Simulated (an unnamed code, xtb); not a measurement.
## Ranking isomers of C2H8BNSi2

6 gas-phase structures of C2H8BNSi2, from a drawn sample of its isomers (lower ones may exist). Each was relaxed with GFN2-xTB; where two conformers were screened, the lower at r2SCAN-D4/def2-SVP//GFN2-xTB is listed:

A. `BN([SiH3])[SiH2]C#C`, a singlet
B. a singlet given by its coordinates
C. `B[SiH2]N[SiH2]C#C`, a singlet
D. `B[Si@@H](C#C)N[SiH3]`, a singlet
E. a singlet given by its coordinates
F. `B[SiH2]N([SiH3])C#C`, a singlet

E (Å):

```yaml
atoms:
  - { symbol: C, position_ang: [-0.7600, -0.2177, -0.2715] }
  - { symbol: C, position_ang: [-0.9723, -0.0093, 0.9242] }
  - { symbol: B, position_ang: [0.8136, -0.4053, 0.8669] }
  - { symbol: N, position_ang: [0.9712, -0.9446, -2.1559] }
  - { symbol: Si, position_ang: [1.9702, -0.8368, -0.6999] }
  - { symbol: Si, position_ang: [-0.6862, -0.5262, -2.1105] }
  - { symbol: H, position_ang: [1.1985, 0.6043, 1.3616] }
  - { symbol: H, position_ang: [0.7825, -1.3386, 1.6023] }
  - { symbol: H, position_ang: [2.6958, -2.1277, -0.6715] }
  - { symbol: H, position_ang: [3.0277, 0.1427, -1.0438] }
  - { symbol: H, position_ang: [1.4098, -1.2005, -3.0238] }
  - { symbol: H, position_ang: [-1.5960, -1.6253, -2.4554] }
  - { symbol: H, position_ang: [-1.0417, 0.7118, -2.8166] }
  - { symbol: H, position_ang: [-1.4602, 0.2224, 1.8327] }
```

Close contacts (Å): C1–C2 1.23, C1–B3 1.95, C1–Si6 1.87, C2–B3 1.83, B3–Si5 1.99, N4–Si5 1.77, N4–Si6 1.71, C2–H14 1.06, B3–H7 1.19, B3–H8 1.19, N4–H11 1.01, Si5–H9 1.48, Si5–H10 1.48, Si6–H12 1.47, Si6–H13 1.47.

B (Å):

```xyz
14

C    -0.5900    0.3709    0.3656
C     0.2925   -0.2770    0.9428
B     0.8182   -0.8895   -0.6679
N    -1.2971    0.8327   -0.6316
Si   -0.4194   -0.0333   -1.9751
Si   -2.6315    1.9297   -0.5353
H     0.6844   -2.0599   -0.5404
H     1.9408   -0.5130   -0.7167
H    -0.0939    1.1083   -2.8500
H    -1.5563   -0.6907   -2.6458
H    -2.2818    3.1329   -1.2915
H    -2.8188    2.2212    0.8872
H    -3.8003    1.2635   -1.1106
H     0.7381   -0.5381    1.8625
```

Close contacts (Å): C1–C2 1.24, C1–N4 1.31, C2–B3 1.80, B3–Si5 1.99, N4–Si5 1.82, N4–Si6 1.73, C2–H14 1.05, B3–H7 1.18, B3–H8 1.18, Si5–H9 1.47, Si5–H10 1.47, Si6–H11 1.46, Si6–H12 1.46, Si6–H13 1.46.

Problem. Which do you expect lowest at r2SCAN-D4/def2-SVP//GFN2-xTB, and how would the others follow?

Solution. Calculated order at r2SCAN-D4/def2-SVP//GFN2-xTB: A (0.000), E (0.819), D (1.664), C (1.714), B (1.994), F (2.475) eV.

Energies above the lowest of each column, in eV:

```
structure  GFN2-xTB  HF/STO-3G  r2SCAN-D4/def2-SVP//GFN2-xTB
        A     0.000      0.000                         0.000
        E     1.325      2.022                         0.819
        D     1.620      2.316                         1.664
        C     1.666      2.270                         1.714
        B     0.883      2.912                         1.994
        F     1.277      2.844                         2.475
```

Every level run on A puts it lowest or level with the lowest. Some further structures that were screened fall inside this span and aren't listed. Flexible structures stand in one conformer each, not always the lowest. A keeps a small imaginary mode. Frequencies (GFN2-xTB) were run for A alone.

Over these structures GFN2-xTB departs from r2SCAN-D4/def2-SVP//GFN2-xTB by 0.559 eV on average once a common shift is removed. The r2SCAN-D4/def2-SVP//GFN2-xTB energy: about 6.2 s on a shared host (unnamed code, xtb 6.7.1).
